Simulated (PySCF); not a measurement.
La(Cp)(CN)2 at several levels of theory

Computed with PySCF 2.14.0 (density fitting, no spin-orbit coupling) at the geometry relaxed with PBE0:

```xyz
15
La(Cp)(CN)2 (singlet)
La    0.0000    0.6530   -0.4396
C     0.0000    1.2611    2.2507
C    -1.1477    0.4505    2.0544
C    -0.7101   -0.8539    1.7249
C     0.7101   -0.8539    1.7249
C     1.1477    0.4505    2.0544
H     0.0000    2.3080    2.5617
H    -2.1879    0.7661    2.1470
H    -1.3563   -1.7083    1.5213
H     1.3563   -1.7083    1.5213
H     2.1879    0.7661    2.1470
C     2.1697   -0.2572   -1.3118
N     3.2211   -0.5082   -1.7528
C    -2.1697   -0.2572   -1.3118
N    -3.2211   -0.5082   -1.7528
```

```json
{"level": "PBE0", "basis": "La lcecp-1-SVP with ECP46, C def2-SVP, H def2-SVP, N def2-SVP", "state": "singlet", "HOMO (eV)": "-7.77", "gap (eV)": "5.13", "charge on La1 (e)": "1.14", "population of f-type functions on La1 (polarisation alone where 4f lies in the core)": "0.05", "dipole about the centre of mass (D)": "7.10", "largest force component (eV/Å)": "0.01"}
{"level": "B3LYP", "basis": "the same", "state": "singlet", "HOMO (eV)": "-7.47", "gap (eV)": "4.59", "charge on La1 (e)": "1.03", "population of f-type functions on La1 (polarisation alone where 4f lies in the core)": "0.05", "dipole about the centre of mass (D)": "7.04", "largest force component (eV/Å)": "0.34"}
{"level": "PBE0", "basis": "La lcecp-1-TZVP with ECP46, C def2-TZVP, H def2-TZVP, N def2-TZVP", "state": "singlet", "HOMO (eV)": "-7.77", "gap (eV)": "5.09", "charge on La1 (e)": "1.47", "population of f-type functions on La1 (polarisation alone where 4f lies in the core)": "0.07", "dipole about the centre of mass (D)": "7.33", "largest force component (eV/Å)": "0.83"}
```

In the lcecp rows the 4f levels are missing from HOMO and gap, and the state counts the valence alone.

Charges are Mulliken's, which hang on the basis. The relaxation used the grid (50, 194), these runs (75, 302) or, all-electron (x2c bases, spin-free X2C Hamiltonian), (99, 590).

Problem. What does BLYP with La lcecp-1-SVP with ECP46, C def2-SVP, H def2-SVP, N def2-SVP give here?

Solution. state singlet, HOMO (eV) -6.44, gap (eV) 3.20, charge on La1 (e) 0.85, population of f-type functions on La1 (polarisation alone where 4f lies in the core) 0.05, dipole about the centre of mass (D) 6.79, largest force component (eV/Å) 1.42. Time: 9 s on 4 threads of AMD EPYC 9R45 96-Core Processor (Zen 5) (shared host), from an already converged density.

In the first row's basis the gap widens with exact exchange: 3.2 eV for BLYP (none); 4.6 to 5.1 eV for B3LYP, PBE0 (a fixed share).
